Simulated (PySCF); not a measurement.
# 19F chemical shifts

[PySCF: PBE0/pcSseg-1 with gauge-including orbitals; geometry from GFN2-xTB; relativity neglected; gas phase; single conformer; averaged over atoms made equivalent by symmetry, fast rotation or ring inversion]

Shieldings were converted by a linear fit to measured shifts: 19F: δ = 146.13 − 0.903σ +14.6 on sp3 carbon (rms 6.0 ppm, 223 shifts, 7.0 ppm with the 5 outliers that the fit left out vs CFCl3, solution or neat liquid). Occasional misses reach two or three times the rms, and more in compound classes unlike the fitted ones.

**Question.** Give the 19F shifts of `O=C(Cl)C(F)=C(F)F`, `CP(n1cccc1)C(F)(F)F`, `CCC1=CC=C(F)[C@@H](F)C=C1`, `Fc1cnnc(C(F)(F)F)c1`.

**Answer.** 
```
                                                                     compound                            environment  δ (ppm)
                            [O:1]=[C:2]([Cl:3])[C:4]([F:5])=[C:6]([F:7])[F:8]                   F8: vinylic fluorine    -74.9
                            [O:1]=[C:2]([Cl:3])[C:4]([F:5])=[C:6]([F:7])[F:8]                   F7: vinylic fluorine    -83.4
                            [O:1]=[C:2]([Cl:3])[C:4]([F:5])=[C:6]([F:7])[F:8]                   F5: vinylic fluorine   -176.0
                                                          CP(n1cccc1)C(F)(F)F           fluorine of a CF3 group (×3)    -67.6
[CH3:1][CH2:2][C:3]1=[CH:4][CH:5]=[C:6]([F:7])[C@@H:8]([F:9])[CH:10]=[CH:11]1                   F7: vinylic fluorine   -103.5
[CH3:1][CH2:2][C:3]1=[CH:4][CH:5]=[C:6]([F:7])[C@@H:8]([F:9])[CH:10]=[CH:11]1          F9: fluorine on an sp3 carbon   -189.1
          [F:1][c:2]1[cH:3][n:4][n:5][c:6]([C:7]([F:8])([F:9])[F:10])[cH:11]1  F8/9/10: fluorine of a CF3 group (×3)    -66.3
          [F:1][c:2]1[cH:3][n:4][n:5][c:6]([C:7]([F:8])([F:9])[F:10])[cH:11]1                      F1: aryl fluorine   -118.3
```

**Question.** Match the shifts -44.2, -69.6, -98.1 ppm to `C=C(SC)C(=O)C(F)(F)F`, `C=C/P=P\C(F)(F)F`, `N#C/C(=C\F)C[SiH3]`.

**Answer.** -44.2: C=C/P=P\C(F)(F)F (fluorine of a CF3 group); -69.6: C=C(SC)C(=O)C(F)(F)F (fluorine of a CF3 group); -98.1: N#C/C(=C\F)C[SiH3] (vinylic fluorine).

Cost: 7 timed runs behind this (PBE0/pcSseg-1 NMR shielding; inputs of 8 to 21 atoms) took 17 s to 3.1 min of wall time each (median 54 s), on one thread of various Arm Neoverse and Intel Xeon processors (where recorded). Some hosts were shared with other jobs.
